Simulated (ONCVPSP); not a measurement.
H (Z = 1) ONCV: all-electron and pseudo phase curves

* Element: hydrogen (H)
* Generator: ONCVPSP 4.0.1
* Type: optimised norm-conserving Vanderbilt (ONCV)
* Functional: PBE
* Relativity: scalar-relativistic
* Frozen core: none
* Valence charge: 1
* Reference configuration: 1s1
* Partial waves: 1s: rc 1.30 bohr, ncon 4, nbas 9, qcut 4.3 1/bohr, 1 projector; p scattering state at 0.16 Ha: rc 1.35 bohr, ncon 5, nbas 8, qcut 6.9 1/bohr, 2 projectors, debl 3.3 Ha
* Local potential: polynomial inside 1.20 bohr (lpopt 3, dvloc0 0 Ha)
* Core correction: none

The phase is arctan(r·R′/R) of the radial function R(r), unwrapped; energies in Ha, scanned from -2 to 5 Ha. A pole is an energy at which the radial function vanishes at the test radius. The pseudo phase is shifted by a multiple of π to meet the all-electron one at the reference energy, and phase errors are pseudo minus all-electron; the curves can meet again beyond the range given. Levels narrower than the energy grid can be missing from the lists of poles.

Task: For each channel, where are the poles, and over which energies does the pseudopotential scatter like the atom?

Result:

```json
{"channel": "s", "radius (bohr)": "1.32", "reference energy (Ha)": "-0.24", "poles, all-electron": "1.13", "poles, pseudo": "1.17", "unbroken range about the reference energy with phases within 0.05 rad": "below 2.3", "phase error 1 Ha above the reference energy (rad)": "+0.006"}
{"channel": "p", "radius (bohr)": "1.37", "reference energy (Ha)": "0.16", "poles, all-electron": "4.30", "poles, pseudo": "4.30", "unbroken range about the reference energy with phases within 0.05 rad": "the whole range", "phase error 1 Ha above the reference energy (rad)": "-0.000"}
```

Phases in the p channel:

```
E (Ha)  all-electron  pseudo
 -1.98         1.089   1.089
 -1.80         1.065   1.065
 -1.62         1.037   1.037
 -1.44         1.005   1.005
 -1.26         0.969   0.969
 -1.08         0.926   0.926
 -0.90         0.877   0.877
 -0.72         0.818   0.818
 -0.54         0.748   0.748
 -0.36         0.663   0.663
 -0.18         0.561   0.561
  0.00         0.438   0.438
  0.18         0.291   0.291
  0.36         0.120   0.120
  0.54        -0.069  -0.069
  0.72        -0.265  -0.265
  0.90        -0.453  -0.453
  1.08        -0.624  -0.624
  1.26        -0.771  -0.771
  1.44        -0.895  -0.895
  1.62        -0.998  -0.998
  1.80        -1.083  -1.083
  1.98        -1.154  -1.154
  2.16        -1.214  -1.214
  2.34        -1.266  -1.266
  2.52        -1.310  -1.310
  2.70        -1.349  -1.349
  2.88        -1.383  -1.383
  3.06        -1.414  -1.414
  3.24        -1.441  -1.441
  3.42        -1.467  -1.467
  3.60        -1.490  -1.490
  3.78        -1.512  -1.512
  3.96        -1.533  -1.533
  4.14        -1.553  -1.553
  4.32        -1.572  -1.572
  4.50        -1.591  -1.591
  4.68        -1.610  -1.610
  4.86        -1.629  -1.629
```

The ONCVPSP run behind this needed 0.92 s (wall time) on one thread (processor not recorded).
